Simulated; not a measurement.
`F[SiH2][SiH](Cl)Cl` → `F[SiH](Cl)Cl` + `[SiH2]` at 400 K and 1 bar (silylene formation by 1,1-elimination).

Calculated with an electronic-structure code (gas phase, PBE0-D4/def2-TZVP geometries, no zero-point term in ΔE). CCSD(T)/CBS adds triple-zeta CCSD(T) − MP2 to the extrapolated MP2 energy (def2 sets, frozen cores). This one scheme is used for every species. Each species was taken in one conformer, which may not be the lowest.

| species | CCSD(T)/CBS energy (Eh) | H − E (kJ/mol) | S (J/(mol·K)) |
| --- | --- | --- | --- |
| `F[SiH2][SiH](Cl)Cl` | -1599.46845 | 120.2 | 412.9 |
| `F[SiH](Cl)Cl` | -1309.19911 | 63.5 | 333.9 |
| `[SiH2]` | -290.19011 | 44.2 | 218.1 |

H − E and S are ideal-gas, rigid-rotor, harmonic terms from PBE0-D4/def2-TZVP, for one conformer and one mirror image of each species. 1 Eh = 2625.50 kJ/mol, R = 8.31446 J/(mol·K).

By hand: ΔE, ΔH, ΔS and ΔG.

ΔE = (-1309.19911) + (-290.19011) − (-1599.46845) = 0.07923 Eh = 208.0 kJ/mol. Δ(H − E) = 63.5 + 44.2 − 120.2 = -12.5, so ΔH = 195.5 kJ/mol. ΔS = 333.9 + 218.1 − 412.9 = 139.1 J/(mol·K). ΔG = 195.5 − 400 × (139.1)/1000 = 139.9 kJ/mol.

By hand: the equilibrium constant, and the temperature at which ΔG would vanish if ΔH and ΔS stayed fixed.

log₁₀ K = −ΔG/(RT ln 10) = -18.3. ΔG = 0 at ΔH/ΔS = 1405 K.

The number of gas molecules changes by +1, which sets the sign of ΔS. A doubt of 5 kJ/mol in ΔE shifts log₁₀ K by 0.7 here. Other conformers and mirror images would add mixing entropy, several J/(mol·K) or more a flexible species. Modes under 60 cm⁻¹, often nearly free rotors, make the harmonic entropy too high. These are equilibria of isolated gas molecules and say nothing of rates. Largest T1 diagnostic: 0.014 (customary marks: 0.02 for closed shells, 0.045 for open ones).

Wall-clock times of runs on species here (3 to 8 atoms): PBE0-D4/def2-TZVP relaxation (3 runs), 1.3 to 28 s each; PBE0-D4/def2-TZVP vibrational analysis (3 runs), 0.9 to 92 s each. They ran on 2 to 4 threads of Intel Xeon at 2.6 GHz (where recorded). Some hosts were shared, and the program was a development build.
